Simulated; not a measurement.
Reactions of CH4BBrS (`CB(S)Br`).

Isolated molecules relaxed with PBE0-D4/def2-TZVP; ΔE leaves out vibrations. CCSD(T)/CBS adds triple-zeta CCSD(T) − MP2 to the extrapolated MP2 energy (def2 sets, frozen cores). This one scheme is used for every species. DFT in def2-TZVPP. For Br outer-core shells are correlated without core-valence functions, which leaves a few kJ/mol of doubt a bond. Scalar relativity is left out up to krypton. Each species was taken in one conformer, which may not be the lowest.

```json
{"reaction": "`CB(S)Br` + `[SiH3]C[SiH2]Br` → `CB(S)C[SiH3]` + `Br[SiH2]Br`", "MP2/CBS(def2) (kJ/mol)": "-16", "PBE0-D4 (kJ/mol)": "-18", "HF/CBS(def2) (kJ/mol)": "-20", "ωB97M-V (kJ/mol)": "-18", "CCSD(T)/CBS(def2) (kJ/mol)": "-16"}
{"reaction": "`CB(S)Br` + `OC(F)F` → `CB(O)S` + `FC(F)Br`", "MP2/CBS(def2) (kJ/mol)": "6", "PBE0-D4 (kJ/mol)": "5", "HF/CBS(def2) (kJ/mol)": "8", "ωB97M-V (kJ/mol)": "1", "CCSD(T)/CBS(def2) (kJ/mol)": "4"}
{"reaction": "`CB(S)Br` + `FCCCl` → `CB(S)CCl` + `FCBr`", "MP2/CBS(def2) (kJ/mol)": "105", "PBE0-D4 (kJ/mol)": "94", "HF/CBS(def2) (kJ/mol)": "112", "ωB97M-V (kJ/mol)": "96", "CCSD(T)/CBS(def2) (kJ/mol)": "101"}
{"reaction": "`CB(S)Br` + `CCBBO` → `CCB(S)Br` + `CBBO`", "MP2/CBS(def2) (kJ/mol)": "-1", "PBE0-D4 (kJ/mol)": "1", "HF/CBS(def2) (kJ/mol)": "3", "ωB97M-V (kJ/mol)": "1", "CCSD(T)/CBS(def2) (kJ/mol)": "0"}
{"reaction": "`CB(S)Br` + `C[SiH2]C(N)F` → `CB(S)C(N)F` + `C[SiH2]Br`", "MP2/CBS(def2) (kJ/mol)": "-39", "PBE0-D4 (kJ/mol)": "-41", "HF/CBS(def2) (kJ/mol)": "-49", "ωB97M-V (kJ/mol)": "-42", "CCSD(T)/CBS(def2) (kJ/mol)": "-40"}
```

Largest T1 diagnostic: 0.013, for `CBBO`.

Wall-clock times of runs on species here (5 to 14 atoms): PBE0-D4/def2-TZVPP single point (16 runs), 0.85 to 10 s each on 2 to 4 threads, plus one NVIDIA H100 GPU for one of the runs; PBE0-D4/def2-TZVP vibrational analysis (9 runs), 14 s to 3.9 min each on 2 to 4 threads, plus one NVIDIA H100 GPU for one of the runs. They ran on various AMD EPYC and Arm Neoverse processors (where recorded). Some hosts and some GPUs were shared, and the program was a development build.
